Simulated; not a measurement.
Reaction (formal loss of a carbene): `CC[BH][GeH3]` → `C[BH][GeH3]` + `[CH2]` (triplet)

Computed with an electronic-structure code on PBE0-D4/def2-TZVP structures; ΔE is electronic, products minus reactants. CCSD(T)/CBS adds triple-zeta CCSD(T) − MP2 to the extrapolated MP2 energy (def2 sets, frozen cores). This one scheme is used for every species. Triplets are unrestricted, without spin–orbit coupling. For Ge outer-core shells are correlated without core-valence functions, which leaves a few kJ/mol of doubt a bond. Scalar relativity is left out up to krypton. Each species was taken in one conformer, which may not be the lowest.

`CC[BH][GeH3]`:

Z-matrix (Å, degrees):
```
C
C 1 1.522
H 1 1.093 2 111.3
H 1 1.093 2 112.0 3 120.4
H 1 1.093 2 111.1 3 -119.4
B 2 1.551 1 119.7 3 55.5
H 2 1.107 1 110.4 3 -62.8
H 2 1.099 1 111.4 3 -175.7
Ge 6 2.070 2 123.2 1 -9.2
H 6 1.199 2 117.9 1 172.9
H 9 1.544 6 111.0 2 -55.1
H 9 1.539 6 114.2 2 -176.6
H 9 1.544 6 110.5 2 62.3
```

`C[BH][GeH3]`:

Cartesian coordinates in Å:
```
C -0.235 -0.696 -1.419
B 0.521 0.244 -0.449
Ge 0.008 0.485 1.538
H 0.371 -1.087 -2.239
H -0.969 -0.019 -1.894
H -0.816 -1.496 -0.958
H 1.425 0.915 -0.866
H 1.149 -0.051 2.430
H -1.276 -0.265 1.944
H -0.177 1.969 1.913
```

`[CH2]` (triplet):

Cartesian coordinates in Å:
```
C -0.140 -0.127 -0.201
H 0.918 -0.065 -0.406
H -0.778 0.192 0.607
```

```tsv
level	ΔE (eV)
MP2/def2-QZVPP	4.52
SCS-MP2/def2-QZVPP	4.54
```

Question: What does CCSD(T)/CBS give? (Best estimate.)

Answer: the program gave: +4.44 eV. The listed levels differ from it by 0.08, 0.10 eV.

Largest T1 diagnostic among the species: 0.012.

From PBE to PBE0 (25 % exact exchange), in def2-TZVPP and without D4, ΔE moves by −0.07 eV. The D4 term adds +0.12 eV with B3LYP and +0.07 eV with PBE0; it sums over pairs of atoms, weighted by their polarisabilities, and B3LYP, whose exchange is more repulsive, gets the larger term.

B3LYP here is the variant with VWN-RPA as its local correlation; programs differ in this.

CCSD(T)/CBS has its own doubt, a few kJ/mol and more with outer-core shells, so smaller differences from it don't rank the levels.

Wall-clock times of runs on species here (3 to 13 atoms): PBE0-D4/def2-TZVPP single point (3 runs), 0.5 to 3.7 s each on 2 to 4 threads; CCSD(T)/def2-QZVPP single point, 5.5 s on 2 threads; PBE0-D4/def2-TZVP relaxation (3 runs), 2.4 to 51 s each on 2 to 4 threads; MP2/def2-QZVPP single point (2 runs), 28 to 33 s each on 2 to 4 threads; PBE0-D4/def2-TZVP vibrational analysis (2 runs), 1.9 s to 2.3 min each on 2 threads; CCSD(T)/def2-TZVPP single point (3 runs), 1 s to 4.3 min each on 2 to 4 threads. They ran on AMD EPYC 7R13 or Arm Neoverse V1 (where recorded). Some hosts were shared, so the times are rough. The program was a development build.
